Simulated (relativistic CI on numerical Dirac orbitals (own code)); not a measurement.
# Radial parameters of Cm XLII

Computed by Dirac-Coulomb-Breit CI, separate exchange-only KLI orbitals for each configuration, QED by a radiative potential, unscaled Slater integrals (own radial code, finite nucleus).

Slater integrals F^k, G^k are unscaled and averaged over j, outside the closed core [Ar] 3d10; ζ comes from projecting the Hamiltonian with its Breit term on Σ l·s of the shell.

- 4s2 4p6 4d10 4f9: F^2(4f,4f) = 353480, F^4(4f,4f) = 230910, F^6(4f,4f) = 169020, ζ(4f) = 37914 cm⁻¹; <r>(4f) = 0.2982, <r^2>(4f) = 0.1016 (bohr units).
- 4s2 4p6 4d9 4f10: ζ(4d) = 191630, F^2(4f,4f) = 352980, F^4(4f,4f) = 230560, F^6(4f,4f) = 168760, F^2(4d,4f) = 317250, F^4(4d,4f) = 206050, G^1(4d,4f) = 328570, G^3(4d,4f) = 225210, G^5(4d,4f) = 165030, ζ(4f) = 37665 cm⁻¹; <r>(4d) = 0.3165, <r^2>(4d) = 0.1148, <r>(4f) = 0.2985, <r^2>(4f) = 0.1018 (bohr units).
- 4s2 4p6 4d10 4f7 5s2: F^2(4f,4f) = 358560, F^4(4f,4f) = 234440, F^6(4f,4f) = 171680, ζ(4f) = 39118 cm⁻¹; <r>(4f) = 0.2946, <r^2>(4f) = 0.09906 (bohr units).

Averages of the first 7 configurations, taken without configuration mixing, which lowers the lowest level and can move excited configurations by several eV; other configurations of the list can lie among them:

| Configuration | Parity | States | Average energy above the lowest level (eV) |
| --- | --- | --- | --- |
| 4s2 4p6 4d10 4f9 | odd | 2002 | 48.7 |
| 4s2 4p6 4d9 4f10 | even | 10010 | 441.6 |
| 4s2 4p6 4d10 4f7 5s2 | odd | 3432 | 701.6 |
| 4s2 4p5 4d10 4f10 | odd | 6006 | 869.5 |
| 4s 4p6 4d10 4f10 | even | 2002 | 1262.9 |
| 4p6 4d10 4f11 | odd | 364 | 2480.7 |
| 4p6 4d10 4f10 5s | even | 2002 | 2801.4 |

Time and hardware: the calculation behind this took 1.6 s of wall time on one thread (processor not recorded).
